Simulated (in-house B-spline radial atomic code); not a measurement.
Atomic self-consistent-field run: Cm⁵⁺. Method: Dirac-Kohn-Sham LC-wPBE, spherical fractional occupations, exact exchange averaged over the configuration, Fermi nucleus of rms radius 5.81532 fm. Calculated with a radial B-spline atomic code at the basis-set limit.

Command:
```bash
python run_scf.py task.json out
```
Settings (nuclear radius in fm, mass in u):
```
Z                96
configuration    [Rn] 5f5
hamiltonian      dirac
method           lc_wpbe
spin_polarised   False
nucleus          fermi
rms_radius       5.81532
atomic_mass      247.07035
speed_of_light   137.035999084
exact_exchange   averaged over the configuration
```

Output (hartree, bohr):
```
 radial grid: 70 intervals, B-splines of order 8, outer radius 33.6842 bohr

 iter        energy (Eh)    residual
    1      -31316.271833    1.89e+00
    2      -31328.738301    5.10e-01
    3      -31333.672010    1.28e-01
    4      -31333.997630    4.28e-02
    5      -31334.029358    1.51e-02
    6      -31334.034454    3.14e-03
    7      -31334.034599    1.10e-03
    8      -31334.034638    8.98e-05
    9      -31334.034638    3.10e-06
   10      -31334.034638    5.10e-07

 total energy                    -31334.03464
 kinetic                           39256.1479
 electron-nucleus                 -81480.2261
 Hartree                           11404.8577
 exact exchange                      -19.4285
 exchange-correlation               -495.3856

 first-order corrections (not in the total)
   Gaunt                            49.2136
   retardation                      -5.1652
   frequency dependence             -1.2249
   self-energy                      40.9462
   Uehling                         -10.9275
   Wichmann-Kroll                    0.6091
   recoil                            0.0386

 orbital      occ     eigenvalue          <r>       <r^2>       <1/r>     <1/r^2>       r_max    small
 1s1/2      2.000     -4719.6499    0.0128095 0.000231905     132.387     49653.9    0.007511  1.41e-01
 2s1/2      2.000      -898.0726    0.0529031  0.00339011     33.8137     8218.04     0.04546  3.35e-02
 2p1/2      2.000      -868.3985    0.0425438  0.00230942     33.8248     2674.82     0.03202  3.37e-02
 2p3/2      4.000      -694.2639    0.0533354  0.00346918     23.9436     788.954     0.04148  2.79e-02
 3s1/2      2.000      -231.7249      0.13798   0.0219574     12.2461      1959.3      0.1286  1.16e-02
 3p1/2      2.000      -217.9521      0.12922   0.0196139     12.1653     663.657      0.1187  1.15e-02
 3p3/2      4.000      -177.3816     0.148559   0.0256783     9.54689     198.828      0.1373  9.85e-03
 3d3/2      4.000      -155.5026     0.127773   0.0191615     9.44993     112.816      0.1053  9.74e-03
 3d5/2      6.000      -147.4759     0.133412   0.0207623     8.94566     98.5339      0.1102  9.33e-03
 4s1/2      2.000       -62.3970     0.298666    0.100859     5.25568     543.903      0.2856  4.27e-03
 4p1/2      2.000       -56.0573     0.296124   0.0999643     5.14914     182.629       0.281  4.17e-03
 4p3/2      4.000       -45.2528     0.333593    0.126418     4.25222     55.5515      0.3167  3.52e-03
 4d3/2      4.000       -35.1590     0.328605      0.1244     4.07583     30.3216      0.3038  3.31e-03
 4d5/2      6.000       -33.2007     0.339583    0.132616     3.89868     26.5305      0.3138  3.15e-03
 5s1/2      2.000       -16.0630     0.613772     0.42116     2.36375     145.791      0.5867  1.43e-03
 5p1/2      2.000       -13.5107     0.634629    0.452234     2.25405     46.9714      0.6007  1.33e-03
 5p3/2      4.000       -10.8146      0.71297    0.570286     1.91879      14.533      0.6726  1.10e-03
 4f5/2      6.000       -19.9164     0.324887    0.123106     3.64797      16.093      0.2643  2.81e-03
 4f7/2      8.000       -19.3873     0.330206    0.127017     3.58141     15.4472      0.2686  2.75e-03
 5d3/2      4.000        -7.0374     0.784905    0.698756     1.70451     7.06903      0.7175  9.03e-04
 5d5/2      6.000        -6.6296     0.811348    0.746535     1.63725     6.18785      0.7402  8.53e-04
 6s1/2      2.000        -4.2637      1.31185     1.91587      1.0255     31.9715        1.22  3.76e-04
 6p1/2      2.000        -3.4248      1.42236     2.25773    0.936089     9.49315       1.309  3.21e-04
 6p3/2      4.000        -2.8981      1.60888     2.88406    0.806308     2.95545       1.481  2.55e-04
 5f5/2      2.143        -2.5175      1.09155     1.40169     1.19363     2.45479      0.8883  4.83e-04
 5f7/2      2.857        -2.4575      1.11309     1.45788     1.16879     2.33756      0.9039  4.66e-04

 Slater integrals (Eh)
   F0(6p1/2,6p1/2)               0.631645
   F0(6p1/2,6p3/2)               0.590297
   G2(6p1/2,6p3/2)               0.304262
   F0(6p1/2,5f5/2)               0.698195
   G2(6p1/2,5f5/2)               0.226573
   F0(6p1/2,5f7/2)               0.693969
   G4(6p1/2,5f7/2)               0.171794
   F0(6p3/2,6p3/2)               0.558537
   F2(6p3/2,6p3/2)               0.308331
   F0(6p3/2,5f5/2)               0.638263
   F2(6p3/2,5f5/2)               0.276905
   G2(6p3/2,5f5/2)               0.161393
   G4(6p3/2,5f5/2)               0.123946
   F0(6p3/2,5f7/2)               0.635124
   F2(6p3/2,5f7/2)               0.279378
   G2(6p3/2,5f7/2)               0.167735
   G4(6p3/2,5f7/2)               0.128025
   F0(5f5/2,5f5/2)               0.828799
   F2(5f5/2,5f5/2)               0.419247
   F4(5f5/2,5f5/2)               0.276108
   F0(5f5/2,5f7/2)               0.820691
   F2(5f5/2,5f7/2)               0.415020
   F4(5f5/2,5f7/2)               0.273221
   G2(5f5/2,5f7/2)               0.414441
   (list cut)
```

Run time, properties included: 7.9 s on 1 thread of AMD EPYC 9R45 96-Core Processor, with other jobs on the host.

For the Dirac Hamiltonian the kinetic term is c α·p + (β - 1)c².
